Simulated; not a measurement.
Reactions of C3H11BSi (`C[SiH2]B(C)C`).

Computed with an electronic-structure code on PBE0-D4/def2-TZVP structures; ΔE is electronic, products minus reactants. CCSD(T)/CBS is the MP2 limit (def2-TZVPP, def2-QZVPP) plus CCSD(T) − MP2 in def2-TZVPP, frozen cores. This one scheme is used for every species. DFT in def2-TZVPP. No spin–orbit coupling; open shells (•) take unrestricted orbitals. One conformer a species, not always the lowest.

| reaction | CCSD(T)/CBS(def2) (kJ/mol) |
| --- | --- |
| `C[SiH2]B(C)C` → `C[B]C`• + `C[SiH2]`• | ? |
| `C[SiH2]B(C)C` + `FCS` → `C[SiH2]SCF` + `CBC` | -84 |
| `C[SiH2]B(C)C` + `S=CBS` → `CB(C)C=S` + `C[SiH2]BS` | -19 |
| `C[SiH2]B(C)C` + H₂ → `CB(C)[SiH3]` + CH₄ | -30 |
| `C[SiH2]B(C)C` + H₂ → `CB[SiH2]C` + CH₄ | ? |
| `C[SiH2]B(C)C` + `CCl` → `CB(C)CCl` + `C[SiH3]` | -32 |
| `C[SiH2]B(C)C` → `CBC[SiH2]C` | ? |
| `C[SiH2]B(C)C` + CH₃NH₂ → `CNB(C)C` + `C[SiH3]` | -163 |
| `C[SiH2]B(C)C` + HCl → `CB(C)[SiH2]Cl` + CH₄ | -109 |
| `C[SiH2]B(C)C` + `[CH3][Al]([Cl])[O][SiH3]` → `CB(C)O[SiH3]` + `C[SiH2][Al]([CH3])[Cl]` | 3 |

Task: Fill in the missing values. (An estimate is asked.)

Result: the program gave: `C[SiH2]B(C)C` → `C[B]C`• + `C[SiH2]`•: +367.6 kJ/mol; `C[SiH2]B(C)C` + H₂ → `CB[SiH2]C` + CH₄: -17.1 kJ/mol; `C[SiH2]B(C)C` → `CBC[SiH2]C`: -38.1 kJ/mol.

Largest T1 diagnostic: 0.017, for `S=CBS`.

Wall-clock times of runs on species here: CCSD(T)/def2-TZVPP single point (24 runs), 0.1 s to 16 min each. They ran on 2 to 4 threads of various AMD EPYC, Arm Neoverse and Intel Xeon processors (where recorded), plus one NVIDIA H100 GPU for 2 of the runs. Some shared hosts and GPUs; development build.
